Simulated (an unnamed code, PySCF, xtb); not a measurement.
Noncovalent pair: H2 (SMILES [H][H]) (first 2 atoms) with C3H6O (SMILES CC(C)=O); geometry from B3LYP-D3(BJ)/def2-TZVP.
(charge 0, multiplicity 1):
| atom | x (Å) | y (Å) | z (Å) |
|---|---|---|---|
| H | -0.3482 | -0.2317 | -0.3703 |
| H | -0.2552 | -0.4321 | 0.3424 |
| C | 0.4779 | -0.2766 | 5.1418 |
| C | 0.2883 | 0.0225 | 3.6715 |
| C | 0.3503 | 1.4782 | 3.2671 |
| O | 0.0969 | -0.8574 | 2.8640 |
| H | 1.4693 | 0.0527 | 5.4638 |
| H | -0.2495 | 0.2783 | 5.7394 |
| H | 0.3699 | -1.3432 | 5.3235 |
| H | 0.2522 | 1.5743 | 2.1887 |
| H | -0.4518 | 2.0345 | 3.7593 |
| H | 1.2921 | 1.9242 | 3.5962 |

Counterpoise-corrected where a basis set is named; no monomer relaxation. Rows marked so take none.

Frozen-core correlation. CBS(a, b) extrapolates the correlation energy as X⁻³ and adds the Hartree–Fock energy of set b. Rows in 6-311+G** carry no dispersion term and start afresh at each structure.

Programs: unnamed code; PySCF for 6-311+G** rows, M06-2X, the dispersion terms; xtb for the GFN methods.

| level | interaction energy (kcal/mol) |
|---|---|
| GFN2-xTB | -0.63 |
| HF/aug-cc-pVTZ | -0.10 |
| revPBE-D3(BJ)/def2-TZVPPD | -0.70 |
| B3LYP/6-311+G** (no counterpoise) | -0.32 |
| M06-2X/def2-TZVPPD | -0.72 |
| wB97X-V/def2-TZVPPD | -0.86 |
| B2PLYP/def2-TZVPPD | -0.48 |
| SCS-MP2/aug-cc-pVDZ | [?] |
| MP2/CBS(aug-cc-pVDZ, aug-cc-pVTZ) + ΔCCSD(T)/aug-cc-pVDZ | [?] |

Q: Complete the blanks.

A: 
- SCS-MP2/aug-cc-pVDZ, interaction energy (kcal/mol): -0.41
- MP2/CBS(aug-cc-pVDZ, aug-cc-pVTZ) + ΔCCSD(T)/aug-cc-pVDZ, interaction energy (kcal/mol): -0.81
